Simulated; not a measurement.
# Si29H34O (one Si=O double bond) (charge 0, multiplicity 1)

All values below come from an electronic-structure code with CAM-B3LYP-D3(BJ)/def2-SVP // PBE-D3(BJ)/def2-SVP.

HOMO: -7.69 eV
dipole moment: 5.48 D
LUMO: -1.17 eV
HOMO–LUMO gap: 6.52 eV
total energy: -8488.8223 Ha
cost: about 11 core-minutes (a rough figure)

Bonds (Å): O1–Si2 1.566, Si2–Si3 2.377, Si2–Si7 2.377, Si3–Si4 2.362, Si3–Si22 2.356, Si3–H31 1.509, Si4–Si5 2.361, Si4–H32 1.510, Si4–H33 1.504, Si5–Si6 2.361, Si5–Si15 2.361, Si5–H34 1.512, Si6–Si7 2.362, Si6–H35 1.510, Si6–H36 1.504, Si7–Si8 2.356, Si7–H37 1.509, Si8–Si9 2.356, Si8–Si27 2.355, Si8–Si30 2.353, Si9–Si10 2.359, Si9–Si14 2.358, Si9–H38 1.511, Si10–Si11 2.359, Si10–H39 1.505, Si10–H40 1.510, Si11–Si12 2.361, Si11–Si29 2.359, Si11–H41 1.512, Si12–Si13 2.361, Si12–H42 1.504, Si12–H43 1.511, Si13–Si14 2.358, Si13–Si15 2.359, Si13–H44 1.511, Si14–H45 1.504, Si14–H46 1.510, Si15–Si16 2.359, Si15–Si30 2.350, Si16–Si17 2.361, Si16–Si21 2.358, Si16–H47 1.511, Si17–Si18 2.361, Si17–H48 1.511, Si17–H49 1.504, Si18–Si19 2.358, Si18–Si29 2.359, Si18–H50 1.512, Si19–Si20 2.359, Si19–H51 1.505, Si19–H52 1.510, Si20–Si21 2.358, Si20–Si22 2.356, Si20–H53 1.511, Si21–H54 1.504, Si21–H55 1.510, Si22–Si23 2.355, Si22–Si30 2.353, Si23–Si24 2.356, Si23–Si28 2.353, Si23–H56 1.511, Si24–Si25 2.360, Si24–H57 1.510, Si24–H58 1.504, Si25–Si26 2.360, Si25–Si29 2.362, Si25–H59 1.511, Si26–Si27 2.356, Si26–H60 1.510, Si26–H61 1.504, Si27–Si28 2.353, Si27–H62 1.511, Si28–H63 1.543, Si28–H64 1.507, Si29–Si30 2.351. Bond angles (°): O1–Si2–Si3 123.1, O1–Si2–Si7 123.1, Si3–Si2–Si7 110.4, Si2–Si3–Si4 103.3, Si2–Si3–Si22 111.6, Si2–Si3–H31 110.0, Si4–Si3–Si22 111.3, Si4–Si3–H31 110.6, Si22–Si3–H31 109.9, Si3–Si4–Si5 109.5, Si3–Si4–H32 108.1, Si3–Si4–H33 111.1, Si5–Si4–H32 107.0, Si5–Si4–H33 112.7, H32–Si4–H33 108.1, Si4–Si5–Si6 102.0, Si4–Si5–Si15 113.6, Si4–Si5–H34 109.2, Si6–Si5–Si15 113.6, Si6–Si5–H34 109.2, Si15–Si5–H34 108.9, Si5–Si6–Si7 109.5, Si5–Si6–H35 107.0, Si5–Si6–H36 112.7, Si7–Si6–H35 108.1, Si7–Si6–H36 111.1, H35–Si6–H36 108.1, Si2–Si7–Si6 103.3, Si2–Si7–Si8 111.6, Si2–Si7–H37 110.0, Si6–Si7–Si8 111.3, Si6–Si7–H37 110.6, Si8–Si7–H37 109.9, Si7–Si8–Si9 110.6, Si7–Si8–Si27 105.6, Si7–Si8–Si30 110.2, Si9–Si8–Si27 110.4, Si9–Si8–Si30 110.7, Si27–Si8–Si30 109.2, Si8–Si9–Si10 111.4, Si8–Si9–Si14 112.0, Si8–Si9–H38 108.0, Si10–Si9–Si14 105.2, Si10–Si9–H38 110.1, Si14–Si9–H38 110.3, Si9–Si10–Si11 108.7, Si9–Si10–H39 111.8, Si9–Si10–H40 108.1, Si11–Si10–H39 112.5, Si11–Si10–H40 107.5, H39–Si10–H40 108.1, Si10–Si11–Si12 103.0, Si10–Si11–Si29 112.8, Si10–Si11–H41 109.9, Si12–Si11–Si29 112.6, Si12–Si11–H41 109.7, Si29–Si11–H41 108.8, Si11–Si12–Si13 109.7, Si11–Si12–H42 112.5, Si11–Si12–H43 106.9, Si13–Si12–H42 112.6, Si13–Si12–H43 107.0, H42–Si12–H43 107.8, Si12–Si13–Si14 103.0, Si12–Si13–Si15 112.7, Si12–Si13–H44 109.6, Si14–Si13–Si15 112.8, Si14–Si13–H44 109.9, Si15–Si13–H44 108.8, Si9–Si14–Si13 108.5, Si9–Si14–H45 112.0, Si9–Si14–H46 107.8, Si13–Si14–H45 112.5, Si13–Si14–H46 107.6, H45–Si14–H46 108.2, Si5–Si15–Si13 110.5, Si5–Si15–Si16 110.5, Si5–Si15–Si30 108.3, Si13–Si15–Si16 108.7, Si13–Si15–Si30 109.4, Si16–Si15–Si30 109.4, Si15–Si16–Si17 112.7, Si15–Si16–Si21 112.8, Si15–Si16–H47 108.8, Si17–Si16–Si21 103.0, Si17–Si16–H47 109.6, Si21–Si16–H47 109.9, Si16–Si17–Si18 109.7, Si16–Si17–H48 107.0, Si16–Si17–H49 112.6, Si18–Si17–H48 106.9, Si18–Si17–H49 112.5, H48–Si17–H49 107.8, Si17–Si18–Si19 103.0, Si17–Si18–Si29 112.6, Si17–Si18–H50 109.7, Si19–Si18–Si29 112.7, Si19–Si18–H50 109.9, Si29–Si18–H50 108.8, Si18–Si19–Si20 108.7, Si18–Si19–H51 112.5, Si18–Si19–H52 107.5, Si20–Si19–H51 111.8, Si20–Si19–H52 108.1, H51–Si19–H52 108.1, Si19–Si20–Si21 105.2, Si19–Si20–Si22 111.4, Si19–Si20–H53 110.1, Si21–Si20–Si22 112.0, Si21–Si20–H53 110.3, Si22–Si20–H53 108.0, Si16–Si21–Si20 108.5, Si16–Si21–H54 112.6, Si16–Si21–H55 107.5, Si20–Si21–H54 112.0, Si20–Si21–H55 107.8, H54–Si21–H55 108.2, Si3–Si22–Si20 110.6, Si3–Si22–Si23 105.6, Si3–Si22–Si30 110.2, Si20–Si22–Si23 110.4, Si20–Si22–Si30 110.7, Si23–Si22–Si30 109.2, Si22–Si23–Si24 113.6, Si22–Si23–Si28 104.3, Si22–Si23–H56 109.3, Si24–Si23–Si28 109.0, Si24–Si23–H56 110.9, Si28–Si23–H56 109.3, Si23–Si24–Si25 108.9, Si23–Si24–H57 108.4, Si23–Si24–H58 110.7, Si25–Si24–H57 107.4, Si25–Si24–H58 113.3, H57–Si24–H58 108.0, Si24–Si25–Si26 100.9, Si24–Si25–Si29 113.8, Si24–Si25–H59 109.5, Si26–Si25–Si29 113.7, Si26–Si25–H59 109.5, Si29–Si25–H59 109.1, Si25–Si26–Si27 108.9, Si25–Si26–H60 107.4, Si25–Si26–H61 113.3, Si27–Si26–H60 108.4, Si27–Si26–H61 110.7, H60–Si26–H61 108.0, Si8–Si27–Si26 113.7, Si8–Si27–Si28 104.3, Si8–Si27–H62 109.3, Si26–Si27–Si28 109.0, Si26–Si27–H62 110.9, Si28–Si27–H62 109.3, Si23–Si28–Si27 111.1, Si23–Si28–H63 105.9, Si23–Si28–H64 113.6, Si27–Si28–H63 105.9, Si27–Si28–H64 113.6, H63–Si28–H64 105.9, Si11–Si29–Si18 109.1, Si11–Si29–Si25 109.8, Si11–Si29–Si30 109.4, Si18–Si29–Si25 109.8, Si18–Si29–Si30 109.4, Si25–Si29–Si30 109.4, Si8–Si30–Si15 108.6, Si8–Si30–Si22 111.9, Si8–Si30–Si29 108.6, Si15–Si30–Si22 108.6, Si15–Si30–Si29 110.4, Si22–Si30–Si29 108.6.
Charge 0, spin multiplicity 1.
